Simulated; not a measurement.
Reactions of ClH$_{3}$SeSi (`Cl[SiH2][SeH]`).

Gas-phase electronic energies from the program, PBE0-D4/def2-TZVP geometries. CCSD(T)/CBS is the MP2 limit (def2-TZVPP, def2-QZVPP) plus CCSD(T) − MP2 in def2-TZVPP, frozen cores. This one scheme is used for every species, atoms too. DFT in def2-TZVPP. B3LYP here is the variant with VWN-RPA as its local correlation; programs differ in this. Open shells (•) are unrestricted, without spin–orbit coupling. Elements past krypton have def2 core potentials. For Se, Te outer-core shells are correlated without core-valence functions, so the limit isn't a true one: a few kJ/mol of doubt a bond, and 10 to 20 or more in all where bonds break to atoms. Scalar relativity is left out up to krypton. Each species was taken in one conformer, which may not be the lowest. Close contacts that the SMILES don't draw, and that count in the energies: Cl···Al 2.46 Å in `C[SiH2][AlH][CH2]Cl`; Al···Cl 2.46 Å in `Cl[CH2][AlH][Cl]`.

| reaction | B3LYP-D4 (kJ/mol) | PBE-D4 (kJ/mol) | r2SCAN-D4 (kJ/mol) |
| --- | --- | --- | --- |
| `Cl[SiH2][SeH]` + `C[SiH2][AlH][CH2]Cl` → `C[SiH2][SiH2][SeH]` + `Cl[CH2][AlH][Cl]` | -79 | -74 | -80 |
| `Cl[SiH2][SeH]` + `B1[SiH2]S1` → `[SeH][SiH]1BS1` + `[SiH3]Cl` | -9 | -9 | -8 |
| `Cl[SiH2][SeH]` + CH₃NH₂ → `NC[SeH]` + `[SiH3]Cl` | 102 | 102 | 106 |
| `Cl[SiH2][SeH]` + H₂Te → `[SeH][SiH2][TeH]` + HCl | 32 | 24 | 32 |
| `Cl[SiH2][SeH]` + `[SeH][SiH2][SeH]` → `[SeH][SiH]([SeH])[SeH]` + `[SiH3]Cl` | -8 | -8 | -6 |
| `Cl[SiH2][SeH]` + `F[SiH](F)[AlH2]` → `F[SiH](F)[SeH]` + `[AlH2][SiH2]Cl` | -17 | -19 | -22 |
| `Cl[SiH2][SeH]` → H• + `Cl[SiH][SeH]`• | 377 | 357 | 366 |
| `Cl[SiH2][SeH]` + `C[SiH](N)Cl` → `C[SiH](Cl)N[SiH2]Cl` + H₂Se | -15 | -4 | -9 |
| `Cl[SiH2][SeH]` + `[OH][AlH][SiH3]` → `[OH][AlH][SiH2][SeH]` + `[SiH3]Cl` | -4 | -4 | -4 |
| `Cl[SiH2][SeH]` + `CS[SiH3]` → `[SiH3]SC[SiH2]Cl` + H₂Se | 58 | 61 | 64 |

(1) Give the CCSD(T)/CBS values in the same order. (Best estimate.)

Largest T1 diagnostic: 0.017, for `B1[SiH2]S1`.

## Answers

(1) The program gave: -78, -7, 105, 27, -7, -18, 393, -11, -5, 61 kJ/mol.

Wall times of runs on species here (2 to 13 atoms): PBE-D4/def2-TZVPP single point (25 runs), 0.25 to 6.6 s each on 2 to 4 threads, plus one NVIDIA H100 GPU for one of the runs; PBE0-D4/def2-TZVP vibrational analysis (21 runs), 1.5 s to 3.6 min each on 2 to 4 threads, plus one NVIDIA H100 GPU for one of the runs. They ran on various AMD EPYC, Arm Neoverse and Intel Xeon processors (where recorded). Some hosts and some GPUs were shared, and the program was a development build.
